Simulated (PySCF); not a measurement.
Mean polarisability (bohr³) of eight silicon and germanium compounds: PBE beside PBE0, computed with PySCF for isolated molecules in the bases named; differences from unrounded values. The eight are the first of their class met in an unordered collection, after screening for sound electronic states; none was chosen by its value. Each molecule has one DFT geometry for both levels.

```csv
molecule,basis,PBE0,PBE,difference
"C₂H₆GeN₂, SMILES [NH2][Ge@H]1[CH]=N[CH2]1",def2-TZVP,65.1,67.8,2.6
"ClH5O2Si2, SMILES O[SiH](O)[SiH2]Cl",def2-TZVP,70.2,73.4,3.2
"C2H9NSi2, SMILES [SiH3]N1C[SiH2]C1",def2-TZVP,83.9,87.4,3.5
"CH₆ClNSi₃, SMILES Cl[Si@H]1C=N[SiH2][SiH2]1",def2-TZVP,112.0,116.6,4.5
"BFH5NO2Si, SMILES OB(O)N[SiH2]F",def2-TZVP,51.0,53.8,2.7
"C2H7ClSi, SMILES C[SiH](Cl)C",def2-TZVP,61.9,64.0,2.1
"Si(CCH)2(Cl)(F) (C4H2ClFSi), SMILES C#C[Si](F)(Cl)C#C",def2-TZVP,74.3,77.2,2.9
"Se(SMe)(SiH3) (CH₆SSeSi), SMILES CS[Se][SiH3]",def2-TZVP,87.7,90.3,2.5
```

PBE lies below PBE0 in 0 and above it in 8 of the eight; the mean signed difference is 3.0 and the largest 4.5 bohr³.
